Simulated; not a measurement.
Dissociation curve of PH, singlet (an excited spin state: the ground state is a triplet).

Calculation: the program with full CI/cc-pVTZ, frozen core.

Relative to R = 1.44 Å, what are the energies at R = 1.26, 1.64, 2.03, 3.96 Å?

8.6 kcal/mol at 1.26 Å, 7.5 kcal/mol at 1.64 Å, 35.2 kcal/mol at 2.03 Å, 81.4 kcal/mol at 3.96 Å.

Also computed but left out beside FCI, since their determinant holds another spin at the minimum (<S²> over 0.7 above the pure value): UHF, UMP2, UCCSD, UCCSD(T), UKS-B3LYP, UKS-CAM-B3LYP, UKS-PBE, UKS-B3LYP/6-31G*, UKS-M06-2X/6-31G*, UHF/6-31G*, UKS-LDA (SVWN5)/6-31G*.
